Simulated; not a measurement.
Reaction (redistribution): `P[SeH]` + `C#C[SiH2]CN` → `C#C[SiH2]P` + `NC[SeH]`

Computed with an electronic-structure code on PBE0-D4/def2-TZVP structures; ΔE is electronic, products minus reactants. CCSD(T)/CBS adds triple-zeta CCSD(T) − MP2 to the extrapolated MP2 energy (def2 sets, frozen cores). DFT in def2-TZVPP. For Se outer-core shells are correlated without core-valence functions, which leaves a few kJ/mol of doubt a bond. Scalar relativity is left out up to krypton. One conformer a species, not always the lowest.

`P[SeH]`:

Z-matrix (Å, degrees):
```
P
Se 1 2.263
H 1 1.419 2 96.7
H 1 1.419 2 96.7 3 -93.8
H 2 1.468 1 92.8 3 -133.1
```

`C#C[SiH2]CN`:

```xyz
12

C     0.084    2.696   -0.468
C     0.094    1.529   -0.775
Si    0.106   -0.258   -1.176
C     0.278   -1.215    0.431
N    -0.780   -0.830    1.355
H     0.075    3.730   -0.208
H    -1.159   -0.590   -1.875
H     1.260   -0.534   -2.071
H     0.169   -2.277    0.181
H     1.304   -1.089    0.814
H    -0.735    0.161    1.557
H    -0.697   -1.323    2.235
```

`C#C[SiH2]P`:

```xyz
9

C    -1.810   -1.706   -0.524
C    -0.904   -0.911   -0.565
Si    0.460    0.298   -0.574
P     0.352    1.473    1.346
H    -2.611   -2.409   -0.493
H     0.272    1.238   -1.707
H     1.740   -0.433   -0.755
H     0.864    0.399    2.124
H     1.636    2.051    1.147
```

`NC[SeH]`:

Cartesian coordinates in Å:
```
N -0.582 0.700 0.748
C -0.122 -0.483 0.067
Se 1.820 -0.474 -0.199
H -1.571 0.628 0.960
H -0.438 1.527 0.185
H -0.558 -0.677 -0.919
H -0.312 -1.355 0.694
H 1.764 0.134 -1.535
```

(1) Is it downhill or uphill in electronic energy at CCSD(T)/CBS, and by how much? (An estimate is asked.)

(2) What do these levels give: ωB97X-V, PBE0, HF/def2-TZVPP, MP2/def2-TZVPP, SCS-MP2/def2-TZVPP, MP2/CBS(def2)? (An estimate is asked.)

Largest T1 diagnostic among the species: 0.014.

Results:

(1) The program gave: Uphill: ΔE = +0.32 eV.

(2) The program gave: ωB97X-V 0.33, PBE0 0.31, HF/def2-TZVPP 0.39, MP2/def2-TZVPP 0.30, SCS-MP2/def2-TZVPP 0.31, MP2/CBS(def2) 0.34 eV.

In def2-TZVPP, CCSD(T) changes the Hartree–Fock value by −0.10 eV (the triples alone add −0.02 eV) and MP2 changes it by −0.09 eV.

Wall times of runs on species here (5 to 12 atoms): PBE0-D4/def2-TZVPP single point (4 runs), 1.6 to 4.2 s each on 2 to 4 threads; wB97X-V/def2-TZVPP single point (4 runs), 3.8 to 10 s each on 2 to 4 threads; PBE0-D4/def2-TZVP relaxation (4 runs), 12 to 41 s each on 2 to 4 threads; CCSD(T)/def2-TZVPP single point (4 runs), 10 to 85 s each on 2 to 4 threads; PBE0-D4/def2-TZVP vibrational analysis (3 runs), 38 s to 2.7 min each on 2 threads. They ran on various Arm Neoverse and Intel Xeon processors. The hosts were shared, so the times are rough. The program was a development build.
